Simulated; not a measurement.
Species: Ir I. Configuration: [Xe] 4f14 5d7 6s2 (the NIST ground configuration).

Calculated with a radial shooting solver on a logarithmic mesh with Libxc functionals: Dirac Kohn-Sham, PBE, spin-unpolarised, spherical densities, finite nucleus; open shells fill j = l - 1/2 first; Fermi nuclear charge, rms radius 5.4032 fm.

Energy parts (eV):
part                       energy
total                  -485848.36
kinetic                 553342.23
electron-nucleus      -1219126.37
Hartree                 189428.75
exchange-correlation     -9492.97

Orbitals (lengths in bohr, moments of r in powers of bohr):
orbital,occ.,eigenvalue (eV),<r^4>
1s1/2,2,-75982.66,4.815e-07
2s1/2,2,-13282.46,0.00007087
2p1/2,2,-12727.03,0.00004233
2p3/2,4,-11099.55,0.00006393
3s1/2,2,-3106.186,0.002592
3p1/2,2,-2856.530,0.002271
3p3/2,4,-2500.185,0.003079
3d3/2,4,-2082.059,0.002061
3d5/2,6,-2005.048,0.002260
4s1/2,2,-662.3373,0.05937
4p1/2,2,-556.8442,0.06396
4p3/2,4,-472.5706,0.08635
4d3/2,4,-299.3545,0.1063
4d5/2,6,-283.7101,0.1166
5s1/2,2,-97.4304,1.694
5p1/2,2,-64.3132,2.507
4f5/2,6,-63.4559,0.2575
4f7/2,8,-60.3371,0.2742
5p3/2,4,-50.7522,3.635
5d3/2,4,-7.7578,23.45
5d5/2,3,-6.5427,29.42
6s1/2,2,-6.2916,156.3
6p1/2,0,-1.6417,837.0
6p3/2,0,-1.0688,1567

The highest occupied level is 6s1/2 at -6.292 eV. The electron density at the nucleus is 1.821e+06 e/bohr^3.

Timing: the run behind this took 0.16 s of wall time on one thread (processor not recorded).
